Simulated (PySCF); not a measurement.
Input for PySCF:
```python
from pyscf import gto, scf, mp

mol = gto.M(
    atom='''
C     2.39287864   -0.22825278   -0.04182520
C     0.94472545   -0.38108691   -0.48518080
C     0.02179908    0.62178197    0.24243653
C    -1.39310057    0.50801669   -0.17086519
O    -2.15903748   -0.41259035    0.50925971
H     3.02825774   -0.94199644   -0.56186957
H     2.75476879    0.77485085   -0.25788138
H     2.48460822   -0.40246123    1.02792542
H     0.59718513   -1.39334774   -0.27242075
H     0.86967313   -0.21746926   -1.56246987
H     0.08492459    0.43710470    1.31592344
H     0.38065397    1.63339610    0.03535177
H    -1.69534850    0.76633321   -1.17424414
H    -3.03023866   -0.47844112    0.10821545
''',
    basis='sto-3g',
    spin=1,
    verbose=4,
)

mf = scf.UHF(mol)
mf.kernel()

pt = mp.MP2(mf)
pt.kernel()
print('E(MP2) = %.10f' % pt.e_tot)
```

Problem. What does this run give for the SCF-reference HOMO energy, number of basis functions, SCF-reference Mulliken (on the basis functions themselves) charges in atom order?

Solution. 
SCF-reference HOMO energy: -6.60 eV
number of basis functions: 34
SCF-reference Mulliken (on the basis functions themselves) charges in atom order: C1 -0.18, C2 -0.09, C3 -0.11, C4 0.05, O5 -0.30, H6 0.06, H7 0.06, H8 0.06, H9 0.06, H10 0.05, H11 0.07, H12 0.06, H13 0.04, H14 0.20

These values belong to the state on which the SCF converged, which isn't shown to be the lowest.
